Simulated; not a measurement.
`C=C1C[SiH]1[SiH3]` + `[CH3][AlH][OH]` → `[CH3][AlH][O][SiH3]` + `C=C1C[SiH2]1` at 400 K and 1 bar (cleavage of the Si–Si bond).

Isolated molecules relaxed with PBE0-D4/def2-TZVP; ΔE leaves out vibrations. CBS: MP2 limit from def2 TZ/QZ plus the TZ coupled-cluster correction, frozen cores. One conformer a species, not always the lowest.

```csv
species,CCSD(T)/CBS energy (Eh),H − E (kJ/mol),S (J/(mol·K))
`C=C1C[SiH]1[SiH3]`,-697.04869,277.3,402.3
`[CH3][AlH][OH]`,-358.31021,173.0,332.2
`[CH3][AlH][O][SiH3]`,-648.63113,225.0,432.3
`C=C1C[SiH2]1`,-406.76452,220.7,326.4
```

H − E and S are ideal-gas, rigid-rotor, harmonic terms from PBE0-D4/def2-TZVP, for one conformer and one mirror image of each species. 1 Eh = 2625.50 kJ/mol, R = 8.31446 J/(mol·K).

By hand: ΔE, ΔH, ΔS and ΔG.

ΔE = (-648.63113) + (-406.76452) − (-697.04869) − (-358.31021) = -0.03675 Eh = -96.5 kJ/mol. Δ(H − E) = 225.0 + 220.7 − 277.3 − 173.0 = -4.6, so ΔH = -101.1 kJ/mol. ΔS = 432.3 + 326.4 − 402.3 − 332.2 = 24.2 J/(mol·K). ΔG = -101.1 − 400 × (24.2)/1000 = -110.8 kJ/mol.

By hand: the equilibrium constant, and the temperature at which ΔG would vanish if ΔH and ΔS stayed fixed.

log₁₀ K = −ΔG/(RT ln 10) = 14.5. ΔH and −TΔS have one sign here, so there is no such temperature.

ΔH outweighs TΔS. A doubt of 5 kJ/mol in ΔE shifts log₁₀ K by 0.7 here. Other conformers and mirror images would add mixing entropy, several J/(mol·K) or more a flexible species. Modes under 60 cm⁻¹, often nearly free rotors, make the harmonic entropy too high. These are equilibria of isolated gas molecules and say nothing of rates. Largest T1 diagnostic: 0.013 (customary marks: 0.02 for closed shells, 0.045 for open ones).

Wall times of runs on species here (8 to 13 atoms): PBE0-D4/def2-TZVP relaxation (4 runs), 19 to 32 s each; PBE0-D4/def2-TZVP vibrational analysis (4 runs), 98 s to 3.6 min each. They ran on 2 to 4 threads of Arm Neoverse V2 (where recorded). Some hosts were shared with other jobs. The program was a development build.
